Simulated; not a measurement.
CH3F3Si⁺, that is SiMeF3 with one electron fewer. Total charge 1; doublet. Geometry PBE-D4/def2-SVP, that of the neutral singlet; atoms count from 1.

```xyz
8

Si    0.8338    0.0232   -0.1146
C    -0.9928   -0.0277    0.1365
H    -1.2904    0.6482    0.9623
H    -1.3217   -1.0548    0.3896
H    -1.5205    0.2915   -0.7838
F     1.3057   -0.9655   -1.3086
F     1.6380   -0.4258    1.2185
F     1.3479    1.5108   -0.4999
```

(1) Estimate the Mulliken populations from the PBE0/def2-TZVP orbitals of the program.

(2) Where does the spin sit?

(3) And the Mayer bond orders between heavy atoms (over 0.3)?

## Answers

(1) 
```csv
atom,charge (e),spin (α − β)
Si1,0.99,0.11
C2,-0.33,0.51
H3,0.27,0.01
H4,0.27,0.01
H5,0.27,0.01
F6,-0.15,0.12
F7,-0.15,0.12
F8,-0.15,0.12
```
Mulliken values depend strongly on the basis.

(2) Summed by element: Si 0.11, C 0.51, H 0.04, F 0.35, of 1 unpaired in all. Largest on single atoms: C2 0.51, F7 0.12, F6 0.12.

(3) Si1–C2 0.75 (1.84 Å); Si1–F6 1.22 (1.62 Å); Si1–F7 1.22 (1.62 Å); Si1–F8 1.22 (1.62 Å).
